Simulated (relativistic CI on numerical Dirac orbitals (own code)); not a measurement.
## Magnetism of Cf⁴⁺, 5f8, in a crystal field

Calculated by Dirac-Coulomb-Breit CI, orbitals from a KLI potential per configuration, model QED, valence Slater integrals scaled by 0.85, one configuration in a parametric crystal field (own radial code).

Field parameters in Wybourne normalisation. The field is a parameter set, without covalency.

S is read from ⟨S²⟩ = S(S + 1).

Powder χT (cm³ K mol⁻¹) by Van Vleck's formula, with temperature-independent terms:

```
                                                   Field   2 K   5 K  10 K  20 K  50 K  100 K  200 K  300 K
  D3h, B20 = 3890, B40 = 920, B60 = -90, B66 = 2300 cm⁻¹  3.68  7.09  8.61  9.17  9.46   9.71   10.1   10.3
D3h, B20 = -580, B40 = 550, B60 = -2810, B66 = 1070 cm⁻¹  2.57  5.95  8.55  9.92  10.6   10.8   10.8   10.9
```

Question: For D3h, B20 = -580, B40 = 550, B60 = -2810, B66 = 1070 cm⁻¹: what effective moment follows at 300 K?

Answer: μ_eff = √(8χT) = 9.32 μB. The LS value g√(J(J + 1)) of the free ion's ⁷F6 level is 9.72 μB. The level holds only 71 % of that term, so intermediate coupling accounts for much of any difference.
